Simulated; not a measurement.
Isolated molecules relaxed with PBE0-D4/def2-TZVP; ΔE leaves out vibrations. CCSD(T)/CBS adds triple-zeta CCSD(T) − MP2 to the extrapolated MP2 energy (def2 sets, frozen cores). This one scheme is used for every species. Elements past krypton have def2 core potentials. For Br, Sn outer-core shells are correlated without core-valence functions, which leaves a few kJ/mol of doubt a bond. Scalar relativity is left out up to krypton. Each species was taken in one conformer, which may not be the lowest.

Reaction (ligand exchange at the Sn–Br bond): `[NH2][SnH2][Br]` + `C#CO` → `C#C[O][SnH2][NH2]` + HBr

```csv
species,HF/def2-TZVPP energy (Eh)
`[NH2][SnH2][Br]`,-2842.61622
`C#CO`,-151.73467
`C#C[O][SnH2][NH2]`,-421.32629
HBr,-2573.00153
```

Q: Work out ΔE.

A: ΔE = (-421.32629) + (-2573.00153) − (-2842.61622) − (-151.73467) = 0.02307 Eh = +60.6 kJ/mol. CCSD(T)/CBS gives +46.3 kJ/mol.

Largest T1 diagnostic among the species: 0.014.

In def2-TZVPP, CCSD(T) changes the Hartree–Fock value by −21.5 kJ/mol (the triples alone add −4.1 kJ/mol) and MP2 changes it by −20.8 kJ/mol. From PBE to PBE0 (25 % exact exchange), in def2-TZVPP and without D4, ΔE moves by +7.5 kJ/mol.

Wall-clock times of runs on species here (2 to 10 atoms): PBE0-D4/def2-TZVPP single point (4 runs), 0.45 to 3.4 s each; CCSD(T)/def2-TZVPP single point (4 runs), 0.89 s to 4.7 min each. They ran on 2 to 4 threads of various AMD EPYC, Arm Neoverse and Intel Xeon processors. The hosts were shared with other jobs. The program was a development build.
